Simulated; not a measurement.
Tl2+, 79 electrons, occupied as [Xe] 4f14 5d9.75 6s1 6p0.25 (fractional occupations, a model configuration).

All-electron calculation, scalar-relativistic Kohn-Sham, PBE, spin-polarised, spherical densities, point nucleus; open shells are filled with parallel spins first (spin-orbit coupling, left out, can overturn this in heavy ions). Program: a radial shooting solver on a logarithmic mesh with Libxc functionals.

Energy parts (eV):
part                       energy
total                  -550890.34
kinetic                 620718.34
electron-nucleus      -1372598.56
Hartree                 211269.64
exchange-correlation    -10279.76

Orbitals (lengths in bohr, moments of r in powers of bohr; <r^-3> diverges for s and p1/2; r(90%) holds 90 % of the orbital's charge):
orbital  occ.  eigenvalue (eV)       <r^4>  r(90%)  <r^-3>
1s up       1        -85658.29   3.751e-07  0.0299       -
1s down     1        -85658.26   3.751e-07  0.0299       -
2s up       1        -15267.01  0.00005443   0.107       -
2s down     1        -15266.98  0.00005443   0.107       -
2p up       3        -13130.90  0.00004488   0.102   28150
2p down     3        -13130.87  0.00004488   0.102   28150
3s up       1        -3658.893    0.001958   0.260       -
3s down     1        -3658.868    0.001958   0.260       -
3p up       3        -3044.244    0.002176   0.268    6501
3p down     3        -3044.218    0.002176   0.268    6501
3d up       5        -2408.262    0.001671   0.252   795.2
3d down     5        -2408.232    0.001671   0.252   795.2
4s up       1        -831.7387     0.04312   0.561       -
4s down     1        -831.6912     0.04312   0.561       -
4p up       3        -630.3125     0.05790   0.605    1587
4p down     3        -630.2628     0.05789   0.605    1587
4d up       5        -394.4390     0.07862   0.655   171.0
4d down     5        -394.3807     0.07859   0.655   171.0
5s up       1        -150.4143       1.072    1.25       -
5s down     1        -150.2164       1.068    1.25       -
4f up       7        -133.4414      0.1373   0.745   34.16
4f down     7        -133.3712      0.1370   0.745   34.17
5p up       3         -95.4915       1.959    1.46   285.4
5p down     3         -95.2250       1.938    1.45   286.3
5d up       5         -34.5702       7.920    2.06   18.75
5d down  4.75         -33.9891       7.620    2.04   19.11
6s up       1         -26.5605       47.96    3.25       -
6s down     0         -25.3599       48.26    3.26       -
6p up    0.25         -16.9661       128.5    4.17   28.79
6p down     0         -15.8059       130.4    4.18   28.27
7s up       0          -9.2454        1114    7.10       -

The highest occupied level is 6p up at -16.966 eV. The configuration is held as typed, so some empty levels lie below it. Spin moment in Bohr magnetons: 1.5. Summed over all electrons, <r^2> = 45.39 bohr^2, which gives a Langevin (diamagnetic) susceptibility term of -35.9 x 10^-6 cm^3/mol. The density falls to 0.001 e/bohr^3 at r = 3.72 bohr.

Time and hardware: the run behind this needed 0.38 s of wall time on one thread (processor not recorded).
